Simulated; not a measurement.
**Nudged elastic band run: H₈OSiSn**

Input:

```yaml
crystal:
  periodic: [false, false, false]
  atoms:
    - { symbol: Sn, position_ang: [-0.415705, 0.872041, -0.323276] }
    - { symbol: O, position_ang: [-0.012657, 0.556781, 1.633799] }
    - { symbol: H, position_ang: [-0.678977, -0.044813, 2.016675] }
    - { symbol: H, position_ang: [0.871374, 1.911433, -0.79418] }
    - { symbol: H, position_ang: [-1.967159, 1.632292, -0.469078] }
    - { symbol: H, position_ang: [-0.395248, -0.640732, -1.170738] }
    - { symbol: Si, position_ang: [1.80532, -3.137639, 1.687267] }
    - { symbol: H, position_ang: [0.709978, -4.152548, 1.502884] }
    - { symbol: H, position_ang: [2.700698, -3.158493, 0.479656] }
    - { symbol: H, position_ang: [2.606835, -3.495336, 2.907424] }
    - { symbol: H, position_ang: [1.20594, -1.767587, 1.848469] }
basis:
  gaussian: { orbitals: def2-SVP }
hamiltonian:
  xc: pbe
neb:
  order_check: false
  images: 5
  f_tol: 0.03
  max_iterations: 60
  final_atoms:
    - { symbol: Sn, position_ang: [0.49097956, -0.02428712, -0.39776117] }
    - { symbol: O, position_ang: [-0.76769113, -0.78441919, 2.41263672] }
    - { symbol: H, position_ang: [-1.08091593, -1.70845513, 2.39451169] }
    - { symbol: H, position_ang: [1.26770987, 0.27978198, -1.92263678] }
    - { symbol: H, position_ang: [0.63792737, 1.40717535, 0.55253025] }
    - { symbol: H, position_ang: [-1.17168236, -0.34732724, -0.72022731] }
    - { symbol: Si, position_ang: [1.60233391, -2.03426621, 0.7850677] }
    - { symbol: H, position_ang: [0.61982767, -3.16246988, 0.97174843] }
    - { symbol: H, position_ang: [2.77241538, -2.58959906, 0.01287179] }
    - { symbol: H, position_ang: [2.1191048, -1.64845924, 2.14724714] }
    - { symbol: H, position_ang: [-0.05961015, -0.81227527, 3.08291354] }
  initial_path:
    images:
      - { positions_ang: [[-0.415705, 0.872041, -0.323276], [-0.012657, 0.556781, 1.633799], [-0.678977, -0.044813, 2.016675], [0.871374, 1.911433, -0.79418], [-1.967159, 1.632292, -0.469078], [-0.395248, -0.640732, -1.170738], [1.80532, -3.137639, 1.687267], [0.709978, -4.152548, 1.502884], [2.700698, -3.158493, 0.479656], [2.606835, -3.495336, 2.907424], [1.20594, -1.767587, 1.848469]] }
      - { positions_ang: [[-0.28009237, 0.58472229, -0.2092515], [-0.01596613, 0.35800837, 1.86527391], [-0.7627198, -0.14327374, 2.22896878], [1.12598144, 1.28907958, -0.71286816], [-1.59274698, 1.56518428, -0.49111081], [-0.53208303, -0.89639609, -0.97913988], [1.69586756, -2.82773223, 1.41253961], [0.6983998, -3.90786791, 1.23861634], [2.69607659, -2.87925261, 0.33768535], [2.35277897, -3.01110845, 2.69373833], [1.04490295, -1.55596448, 1.93445003]] }
      - { positions_ang: [[-0.14447974, 0.29740358, -0.09522701], [-0.01927527, 0.15923574, 2.09674882], [-0.8464626, -0.24173449, 2.44126257], [1.38058888, 0.66672616, -0.63155633], [-1.21833495, 1.49807657, -0.51314363], [-0.66891806, -1.15206017, -0.78754176], [1.58641512, -2.51782546, 1.13781222], [0.6868216, -3.66318783, 0.97434869], [2.69145518, -2.60001223, 0.1957147], [2.09872293, -2.5268809, 2.48005267], [0.8838659, -1.34434196, 2.02043106]] }
      - { positions_ang: [[-0.00886711, 0.01008487, 0.01879749], [-0.0225844, -0.03953689, 2.32822372], [-0.93020539, -0.34019523, 2.65355635], [1.63519632, 0.04437273, -0.55024449], [-0.84392293, 1.43096885, -0.53517644], [-0.80575309, -1.40772426, -0.59594364], [1.47696267, -2.20791869, 0.86308483], [0.67524339, -3.41850774, 0.71008103], [2.68683378, -2.32077184, 0.05374405], [1.8446669, -2.04265335, 2.266367], [0.72282885, -1.13271945, 2.1064121]] }
      - { positions_ang: [[0.15774845, -0.00137246, -0.12005539], [-0.27095331, -0.28783099, 2.35636139], [-0.98044224, -0.79628186, 2.56720813], [1.51270084, 0.12284248, -1.00770859], [-0.34997283, 1.42303769, -0.17260754], [-0.92772951, -1.05425859, -0.63737153], [1.51875309, -2.15003453, 0.83707912], [0.65677149, -3.33316179, 0.7973035], [2.71536098, -2.41038092, 0.04011996], [1.9361462, -1.91125531, 2.22666038], [0.46201585, -1.02590472, 2.43191258]] }
      - { positions_ang: [[0.32436401, -0.01282979, -0.25890828], [-0.51932222, -0.53612509, 2.38449906], [-1.03067908, -1.25236849, 2.48085991], [1.39020536, 0.20131223, -1.46517268], [0.14397727, 1.41510652, 0.18996135], [-1.04970594, -0.70079291, -0.67879942], [1.5605435, -2.09215037, 0.81107341], [0.63829958, -3.24781583, 0.88452596], [2.74388818, -2.49998999, 0.02649588], [2.0276255, -1.77985727, 2.18695376], [0.20120285, -0.91909, 2.75741306]] }
      - { positions_ang: [[0.49097956, -0.02428712, -0.39776117], [-0.76769113, -0.78441919, 2.41263672], [-1.08091593, -1.70845513, 2.39451169], [1.26770987, 0.27978198, -1.92263678], [0.63792737, 1.40717535, 0.55253025], [-1.17168236, -0.34732724, -0.72022731], [1.60233391, -2.03426621, 0.7850677], [0.61982767, -3.16246988, 0.97174843], [2.77241538, -2.58959906, 0.01287179], [2.1191048, -1.64845924, 2.14724714], [-0.05961015, -0.81227527, 3.08291354]] }
```

Command:

```bash
$ dft run input.yaml --threads 2 --pin off --max-ram 3072MiB --backend cpu --events-out ev --progress --plain --runs-dir out
```

Output, in part (warnings, iteration lines, the closing report on the highest movable image, with atoms numbered from 0):

```
NEB end point (image 0): max|allowed force component| = 1.373e-2 eV/Å (the criterion of neb.relax_end_points is 1.000e-2)
NEB end point (image 6): max|allowed force component| = 2.491e-2 eV/Å (the criterion of neb.relax_end_points is 1.000e-2)
NEB iter   1: max|band force component| = 6.165e0 eV/Å  barrier→ = 2.8844 eV  barrier← = 3.3047 eV  Δτ_max = 0.2000 Å  (180 SCF iters)
NEB iter   2: max|band force component| = 1.823e0 eV/Å  barrier→ = 2.1484 eV  barrier← = 2.5687 eV  Δτ_max = 0.2000 Å  (153 SCF iters)
NEB iter   3: max|band force component| = 1.425e0 eV/Å  barrier→ = 1.5222 eV  barrier← = 1.9425 eV  Δτ_max = 0.2000 Å  (139 SCF iters)
NEB iter   4: max|band force component| = 8.706e-1 eV/Å  barrier→ = 1.1482 eV  barrier← = 1.5685 eV  Δτ_max = 0.1979 Å  (139 SCF iters)
NEB iter   5: max|band force component| = 4.101e0 eV/Å  barrier→ = 1.0556 eV  barrier← = 1.4759 eV  Δτ_max = 0.1013 Å  (142 SCF iters)
NEB iter   6: max|band force component| = 6.732e-1 eV/Å  barrier→ = 0.7542 eV  barrier← = 1.1745 eV  Δτ_max = 0.2000 Å  (130 SCF iters)
NEB iter   7: max|band force component| = 6.142e-1 eV/Å  barrier→ = 0.5660 eV  barrier← = 0.9863 eV  Δτ_max = 0.2000 Å  (136 SCF iters)
NEB iter   8: max|band force component| = 5.023e-1 eV/Å  barrier→ = 0.4473 eV  barrier← = 0.8676 eV  Δτ_max = 0.2000 Å  (132 SCF iters)
NEB iter   9: max|band force component| = 8.641e-1 eV/Å  barrier→ = 0.4260 eV  barrier← = 0.8463 eV  Δτ_max = 0.1011 Å  (131 SCF iters)
NEB iter  10: max|band force component| = 4.068e-1 eV/Å  barrier→ = 0.4598 eV  barrier← = 0.8801 eV  CI = image 2  Δτ_max = 0.2000 Å  (131 SCF iters)
NEB iter  11: max|band force component| = 7.070e-1 eV/Å  barrier→ = 0.5456 eV  barrier← = 0.9659 eV  CI = image 2  Δτ_max = 0.1020 Å  (132 SCF iters)
NEB iter  12: max|band force component| = 7.705e-1 eV/Å  barrier→ = 0.5817 eV  barrier← = 1.0021 eV  CI = image 2  Δτ_max = 0.1007 Å  (131 SCF iters)
NEB iter  13: max|band force component| = 7.794e-1 eV/Å  barrier→ = 0.6586 eV  barrier← = 1.0789 eV  CI = image 2  Δτ_max = 0.1009 Å  (131 SCF iters)
NEB iter  14: max|band force component| = 7.882e-1 eV/Å  barrier→ = 0.7857 eV  barrier← = 1.2060 eV  CI = image 2  Δτ_max = 0.1998 Å  (133 SCF iters)
NEB iter  15: max|band force component| = 6.774e-1 eV/Å  barrier→ = 1.1421 eV  barrier← = 1.5624 eV  CI = image 2  Δτ_max = 0.2000 Å  (140 SCF iters)
NEB iter  16: max|band force component| = 5.618e-1 eV/Å  barrier→ = 1.2929 eV  barrier← = 1.7132 eV  CI = image 2  Δτ_max = 0.2000 Å  (145 SCF iters)
NEB iter  17: max|band force component| = 3.427e-1 eV/Å  barrier→ = 1.2432 eV  barrier← = 1.6636 eV  CI = image 2  Δτ_max = 0.2000 Å  (133 SCF iters)
NEB iter  18: max|band force component| = 4.265e-1 eV/Å  barrier→ = 1.2252 eV  barrier← = 1.6455 eV  CI = image 2  Δτ_max = 0.1001 Å  (132 SCF iters)
NEB iter  19: max|band force component| = 2.838e-1 eV/Å  barrier→ = 1.2181 eV  barrier← = 1.6384 eV  CI = image 2  Δτ_max = 0.0996 Å  (135 SCF iters)
NEB iter  20: max|band force component| = 1.265e-1 eV/Å  barrier→ = 1.2124 eV  barrier← = 1.6327 eV  CI = image 2  Δτ_max = 0.1211 Å  (136 SCF iters)
NEB iter  21: max|band force component| = 1.285e-1 eV/Å  barrier→ = 1.2081 eV  barrier← = 1.6285 eV  CI = image 2  Δτ_max = 0.0610 Å  (134 SCF iters)
NEB iter  22: max|band force component| = 1.286e-1 eV/Å  barrier→ = 1.2052 eV  barrier← = 1.6255 eV  CI = image 2  Δτ_max = 0.0305 Å  (139 SCF iters)
NEB iter  23: max|band force component| = 8.840e-2 eV/Å  barrier→ = 1.2041 eV  barrier← = 1.6244 eV  CI = image 2  Δτ_max = 0.0305 Å  (137 SCF iters)
NEB iter  24: max|band force component| = 5.908e-2 eV/Å  barrier→ = 1.2031 eV  barrier← = 1.6234 eV  CI = image 2  Δτ_max = 0.0305 Å  (137 SCF iters)
NEB iter  25: max|band force component| = 3.048e-2 eV/Å  barrier→ = 1.2024 eV  barrier← = 1.6227 eV  CI = image 2  Δτ_max = 0.0608 Å  (130 SCF iters)
NEB iter  26: max|band force component| = 3.496e-2 eV/Å  barrier→ = 1.2019 eV  barrier← = 1.6223 eV  CI = image 2  Δτ_max = 0.0305 Å  (131 SCF iters)
NEB iter  27: max|band force component| = 3.578e-2 eV/Å  barrier→ = 1.2017 eV  barrier← = 1.6220 eV  CI = image 2  Δτ_max = 0.0153 Å  (132 SCF iters)
NEB iter  28: max|band force component| = 3.723e-2 eV/Å  barrier→ = 1.2016 eV  barrier← = 1.6219 eV  CI = image 2  Δτ_max = 0.0153 Å  (135 SCF iters)
NEB iter  29: max|band force component| = 3.140e-2 eV/Å  barrier→ = 1.2015 eV  barrier← = 1.6218 eV  CI = image 2  Δτ_max = 0.0153 Å  (134 SCF iters)
NEB iter  30: max|band force component| = 2.852e-2 eV/Å  barrier→ = 1.2014 eV  barrier← = 1.6217 eV  CI = image 2  Δτ_max = 0.0000 Å  (257 SCF iters)
Total energy: -15872.92171159 eV, -583.3191138483 hartree
Atom 0 at     0.041262     0.056575    -0.131943 Å, force    -0.001626     0.000457     0.002238 eV/Å
Atom 1 at    -0.048072     0.103259     2.063634 Å, force    -0.002307    -0.004444    -0.002661 eV/Å
Atom 2 at    -0.948183    -0.050175     2.431316 Å, force    -0.000375     0.003721    -0.000207 eV/Å
Atom 3 at     1.582654     0.669170    -0.569229 Å, force     0.000177     0.000786     0.001165 eV/Å
Atom 4 at    -1.172932     1.292277    -0.241589 Å, force    -0.000007    -0.000459    -0.000077 eV/Å
Atom 5 at    -0.525780    -1.345271    -0.961805 Å, force     0.001951    -0.000074     0.000266 eV/Å
Atom 6 at     1.509780    -2.426626     1.268890 Å, force     0.000535     0.001647    -0.002295 eV/Å
Atom 7 at     0.613458    -3.627947     1.044157 Å, force    -0.000167    -0.000081     0.001044 eV/Å
Atom 8 at     2.400074    -2.371464     0.040767 Å, force    -0.001786    -0.001523     0.001024 eV/Å
Atom 9 at     2.440157    -2.802568     2.405102 Å, force     0.000266    -0.000209    -0.000717 eV/Å
Atom 10 at     0.537982    -0.921830     1.969601 Å, force     0.003339     0.000179     0.000218 eV/Å
Dipole moment:    -0.543795     0.442357    -0.107926 e Å
```

The run converged. The profile has 2 maxima (images 2, 5) with wells between them (image 4): this band takes more than one step, which may be the mechanism or a detour left from its start path. Neighbouring images differ by up to 1.5 eV, so the band resolves the path poorly. A vibrational analysis at the climbing image gives one clearly imaginary mode, 925i cm⁻¹: a first-order saddle point. The orbitals stay closed-shell, which can raise the energy where a bond breaks towards radicals; this wasn't checked here.

Final band (atoms are numbered from 1 in the order of the input):

```tsv
image	path coordinate (Å)	energy (eV)	Sn1–O2 (Å)	Si7–H11 (Å)	Sn1–Si7 (Å)
0	0.00	0.00	2.02	1.50	5.01
1	1.81	0.01	2.02	1.50	4.26
2	3.61	1.20	2.20	1.92	3.21
3	6.04	-0.30	3.07	2.83	2.60
4	8.46	-0.37	3.42	3.33	2.59
5	10.89	-0.34	3.57	3.21	2.58
6	13.32	-0.42	3.17	3.09	2.58
```

Time of the run: 3.5 min on 2 threads of Arm Neoverse V2 (shared host), peak memory 0.14 GiB.
